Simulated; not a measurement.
Reactions of AlH6NOSSi (`[NH2][Al]([SH])[O][SiH3]`).

Program: an electronic-structure code. Geometries: PBE0-D4/def2-TZVP. ΔE: electronic, gas phase. CCSD(T)/CBS adds triple-zeta CCSD(T) − MP2 to the extrapolated MP2 energy (def2 sets, frozen cores). This one scheme is used for every species. DFT in def2-TZVPP. Elements past krypton have def2 core potentials. For Cd, Ge outer-core shells are correlated without core-valence functions, which leaves a few kJ/mol of doubt a bond. Scalar relativity is left out up to krypton. Each species was taken in one conformer, which may not be the lowest.

```
                                                                                   reaction  ωB97M-V (kJ/mol)  MP2/CBS(def2) (kJ/mol)  HF/CBS(def2) (kJ/mol)
                         `[NH2][Al]([SH])[O][SiH3]` + H₂S → `[SiH3][O][Al]([SH])[SH]` + NH₃               -21                     -25                    -16
                       `[NH2][Al]([SH])[O][SiH3]` + NH₃ → `[NH2][Al]([NH2])[O][SiH3]` + H₂S                27                      30                     20
                         `[NH2][Al]([SH])[O][SiH3]` + HCl → `[SiH3][O][Al]([SH])[Cl]` + NH₃               -72                     -75                    -78
    `[NH2][Al]([SH])[O][SiH3]` + `[NH2][GeH3]` → `[SiH3][NH][GeH3]` + `[NH2][Al]([OH])[SH]`                57                      55                     71
          `[NH2][Al]([SH])[O][SiH3]` + `NC(=O)S` → `[NH2][Al]([NH2])[SH]` + `O=C(S)O[SiH3]`                80                      84                     93
                         `[NH2][Al]([SH])[O][SiH3]` + H–F → `[NH2][Al]([F])[O][SiH3]` + H₂S               -74                     -68                    -91
                         `[NH2][Al]([SH])[O][SiH3]` + H₂O → `[OH][Al]([SH])[O][SiH3]` + NH₃               -45                     -43                    -50
                   `[NH2][Al]([SH])[O][SiH3]` + `OCO` → `OCO[SiH3]` + `[NH2][Al]([OH])[SH]`                37                      37                     44
                       `[NH2][Al]([SH])[O][SiH3]` + HCl → `[NH2][Al]([SH])[Cl]` + `O[SiH3]`                -5                      -6                      0
`[NH2][Al]([SH])[O][SiH3]` + `[NH2][Cd][OH]` → `[NH2][Cd][O][SiH3]` + `[NH2][Al]([OH])[SH]`                 2                       4                      0
```

Problem. Give the CCSD(T)/CBS values in the same order. (Estimate.)

Solution. Computed: -23, 28, -72, 57, 81, -70, -43, 38, -3, 4 kJ/mol.

Largest T1 diagnostic: 0.016, for `[NH2][Cd][OH]`.

Wall-clock times of runs on species here (2 to 12 atoms): PBE0-D4/def2-TZVPP single point (23 runs), 0.15 to 4.3 s each on 2 to 4 threads; B97M-V/def2-TZVPP single point (22 runs), 0.45 to 12 s each on 2 to 4 threads; wB97M-V/def2-TZVPP single point (23 runs), 0.55 to 15 s each on 2 to 4 threads; PBE0-D4/def2-TZVP relaxation (23 runs), 0.6 to 97 s each on 2 to 4 threads; CCSD(T)/def2-TZVPP single point (23 runs), 0.25 s to 2.6 min each on 2 to 4 threads, plus one NVIDIA H100 GPU for one of the runs; PBE0-D4/def2-TZVP vibrational analysis (22 runs), 0.8 s to 2.8 min each on 2 to 4 threads. They ran on various AMD EPYC, Arm Neoverse and Intel Xeon processors (where recorded). Some hosts and some GPUs were shared, and the program was a development build.
